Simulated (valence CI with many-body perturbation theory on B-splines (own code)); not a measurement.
**Level structure of Np IV**

Calculated by configuration interaction combined with many-body perturbation theory (CI+MBPT): four valence electrons over a frozen Dirac-Fock core [Rn], radial functions for each j: 8 s, 8 p, 9 d, 9 f, 6 g, 3 h, 2 i, with the one-electron correlation potential Σ1, the two-electron term Σ2, the three-electron term Σ3, Breit, model QED; the open f shell's mean field enters the energy denominators; selected CI, second order for the rest, scaled by the run's own slope (own B-spline code, finite nucleus).

With an open or low-lying f shell, different configurations can be misplaced against each other by up to about 5,000 cm⁻¹. No measured spectrum was set against this ion. As an estimate, terms of the open shell hold to a few per cent of their energy, and close levels can change places. Core correlation moves these levels by up to 39000 cm⁻¹, and in measured spectra 5 to 20 % of such shifts remained as error; rates that hang on mixing are uncertain with them. Among the levels kept, up to 440 cm⁻¹ of a level comes from second order outside the variational space, and about a tenth of that is noise between levels of different J, which matters for small intervals.

Levels 1 to 45 of 69, with energies above the lowest level, 5f⁴ ⁵I_4. "Leading %" is the weight of the configuration and term that name the level; weights of strongly mixed levels are sums over their largest components and can fall short. In the jj column 3d3/2^4 stands for four electrons in 3d with j = 3/2.

| No. | Configuration | Term | J | E (eV) | Leading % | Second component | Leading jj | g |
| --- | --- | --- | --- | --- | --- | --- | --- | --- |
| 1 | 5f⁴ | ⁵I | 4 | 0.0000 | 79 | 17 % 5f⁴ ³H | 5f5/2^4 (59 %) | 0.644 |
| 2 | 5f⁴ | ⁵I | 5 | 0.5014 | 89 | 8 % 5f⁴ ³H | 5f5/2^3 5f7/2 (78 %) | 0.912 |
| 3 | 5f⁴ | ⁵I | 6 | 0.9360 | 87 | 7 % 5f⁴ ³K | 5f5/2^2 5f7/2^2 (58 %) | 1.057 |
| 4 | 5f⁴ | ⁵F | 2 | 1.091 | 34 | 20 % 5f⁴ ³F | 5f5/2^4 (78 %) | 0.947 |
| 5 | 5f⁴ | ⁵I | 7 | 1.293 | 73 | 19 % 5f⁴ ³K | 5f5/2^2 5f7/2^2 (45 %) | 1.135 |
| 6 | 5f⁴ | ⁵F | 1 | 1.296 | 79 | 17 % 5f⁴ ³D | 5f5/2^3 5f7/2 (86 %) | 0.111 |
| 7 | 5f⁴ | ³G | 4 | 1.415 | 27 | 16 % 5f⁴ ³H | 5f5/2^3 5f7/2 (55 %) | 1.033 |
| 8 | 5f⁴ | ⁵F | 3 | 1.546 | 68 | 14 % 5f⁴ ³G | 5f5/2^3 5f7/2 (79 %) | 1.163 |
| 9 | 5f⁴ | ⁵I | 8 | 1.601 | 57 | 29 % 5f⁴ ³K | 5f5/2^2 5f7/2^2 (39 %) | 1.179 |
| 10 | 5f⁴ | ⁵G | 2 | 1.617 | 48 | 20 % 5f⁴ ⁵S | 5f5/2^3 5f7/2 (80 %) | 0.879 |
| 11 | 5f⁴ | ⁵S | 2 | 1.629 | 40 | 27 % 5f⁴ ⁵F | 5f5/2^3 5f7/2 (57 %) | 1.412 |
| 12 | 5f⁴ | ⁵G | 3 | 1.731 | 59 | 20 % 5f⁴ ³G | 5f5/2^3 5f7/2 (92 %) | 0.926 |
| 13 | 5f⁴ | ³K | 6 | 1.959 | 83 | 8 % 5f⁴ ⁵I | 5f5/2^2 5f7/2^2 (54 %) | 0.886 |
| 14 | 5f⁴ | ⁵F | 5 | 1.997 | 34 | 29 % 5f⁴ ³G | 5f5/2^3 5f7/2 (48 %) | 1.226 |
| 15 | 5f⁴ | ⁵F | 4 | 2.045 | 66 | 11 % 5f⁴ ³H | 5f5/2^2 5f7/2^2 (71 %) | 1.232 |
| 16 | 5f⁴ | ³L | 7 | 2.135 | 48 | 26 % 5f⁴ ³K | 5f5/2^3 5f7/2 (52 %) | 0.979 |
| 17 | 5f⁴ | ³M | 8 | 2.348 | 36 | 25 % 5f⁴ ⁵I | 5f5/2^3 5f7/2 (56 %) | 1.029 |
| 18 | 5f⁴ | ⁵G | 4 | 2.373 | 63 | 24 % 5f⁴ ³H | 5f5/2^2 5f7/2^2 (79 %) | 1.038 |
| 19 | 5f⁴ | ³D | 2 | 2.443 | 25 | 22 % 5f⁴ ⁵F | 5f5/2^2 5f7/2^2 (70 %) | 1.170 |
| 20 | 5f⁴ | ³G | 3 | 2.485 | 58 | 22 % 5f⁴ ⁵G | 5f5/2^2 5f7/2^2 (84 %) | 0.869 |
| 21 | 5f⁴ | ⁵F | 5 | 2.492 | 46 | 26 % 5f⁴ ⁵G | 5f5/2^2 5f7/2^2 (50 %) | 1.268 |
| 22 | 5f⁴ | ³P | 1 | 2.638 | 57 | 24 % 5f⁴ ³D | 5f5/2^2 5f7/2^2 (84 %) | 1.071 |
| 23 | 5f⁴ | ⁵D | 0 | 2.661 | 69 | 27 % 5f⁴ ³P | 5f5/2^4 (64 %) |  |
| 24 | 5f⁴ | ¹D | 2 | 2.704 | 38 | 36 % 5f⁴ ³F | 5f5/2^2 5f7/2^2 (61 %) | 1.011 |
| 25 | 5f⁴ | ⁵G | 5 | 2.820 | 48 | 36 % 5f⁴ ³H | 5f5/2^2 5f7/2^2 (60 %) | 1.130 |
| 26 | 5f⁴ | ³F | 4 | 2.851 | 51 | 17 % 5f⁴ ⁵D | 5f5/2^2 5f7/2^2 (71 %) | 1.213 |
| 27 | 5f⁴ | ³D | 3 | 2.874 | 42 | 26 % 5f⁴ ³F | 5f5/2^2 5f7/2^2 (78 %) | 1.263 |
| 28 | 5f⁴ | ⁵G | 6 | 2.875 | 64 | 27 % 5f⁴ ³H | 5f5/2^2 5f7/2^2 (52 %) | 1.263 |
| 29 | 5f⁴ | ³P | 0 | 2.878 | 94 |  | 5f5/2^2 5f7/2^2 (91 %) |  |
| 30 | 5f⁴ | ³I | 5 | 2.879 | 44 | 28 % 5f⁴ ¹H | 5f5/2^3 5f7/2 (53 %) | 0.944 |
| 31 | 5f⁴ | ⁵D | 1 | 2.953 | 80 | 17 % 5f⁴ ³P | 5f5/2^3 5f7/2 (76 %) | 1.495 |
| 32 | 5f⁴ | ³L | 8 | 3.026 | 59 | 26 % 5f⁴ ¹L | 5f5/2^2 5f7/2^2 (88 %) | 1.002 |
| 33 | 5f⁴ | ³F | 2 | 3.026 | 48 | 18 % 5f⁴ ⁵G | 5f5/2^2 5f7/2^2 (86 %) | 0.742 |
| 34 | 5f⁴ | ³K | 7 | 3.058 | 48 | 42 % 5f⁴ ³L | 5f5/2 5f7/2^3 (62 %) | 0.968 |
| 35 | 5f⁴ | ³M | 9 | 3.095 | 57 | 42 % 5f⁴ ³L | 5f5/2^2 5f7/2^2 (95 %) | 1.053 |
| 36 | 5f⁴ | ³H | 6 | 3.176 | 42 | 39 % 5f⁴ ³I | 5f5/2^2 5f7/2^2 (62 %) | 1.126 |
| 37 | 5f⁴ | ³G | 4 | 3.212 | 33 | 20 % 5f⁴ ³H | 5f5/2 5f7/2^3 (48 %) | 1.073 |
| 38 | 5f⁴ | ⁵D | 2 | 3.225 | 81 | 9 % 5f⁴ ³P | 5f5/2^2 5f7/2^2 (58 %) | 1.467 |
| 39 | 5f⁴ | ³M | 8 | 3.233 | 36 | 36 % 5f⁴ ³K | 5f5/2^2 5f7/2^2 (48 %) | 1.039 |
| 40 | 5f⁴ | ³G | 4 | 3.391 | 39 | 30 % 5f⁴ ³F | 5f5/2^2 5f7/2^2 (33 %) | 1.128 |
| 41 | 5f⁴ | ³H | 6 | 3.413 | 44 | 26 % 5f⁴ ³I | 5f5/2^2 5f7/2^2 (51 %) | 1.098 |
| 42 | 5f⁴ | ³I | 7 | 3.435 | 66 | 22 % 5f⁴ ¹K | 5f5/2^2 5f7/2^2 (74 %) | 1.096 |
| 43 | 5f⁴ | ⁵D | 3 | 3.482 | 49 | 30 % 5f⁴ ³D | 5f5/2^2 5f7/2^2 (47 %) | 1.360 |
| 44 | 5f⁴ | ³F | 3 | 3.583 | 73 | 8 % 5f⁴ ³G | 5f5/2 5f7/2^3 (54 %) | 1.096 |
| 45 | 5f⁴ | ³F | 2 | 3.603 | 40 | 34 % 5f⁴ ³P | 5f5/2 5f7/2^3 (76 %) | 1.133 |

Names give the largest LS component (configuration and term), which can be under half, so a name can repeat, a term be missing and a line seem to break the LS rules; names also repeat where a configuration has a term twice.

Where two levels of one J and parity lie close, their mixing, g and order are uncertain.

The ionisation energy to 5f³ ⁴I°9/2 of the next ion comes out as 34.221 eV (NIST: 33.8 ± 0.4 eV (semi-empirical)). All 69 levels together are meant to be complete up to 4.563 eV.

The run behind this took 13 min of wall time on one thread of Intel Xeon at 2.3 GHz. The host was shared with other jobs, which can slow a run.
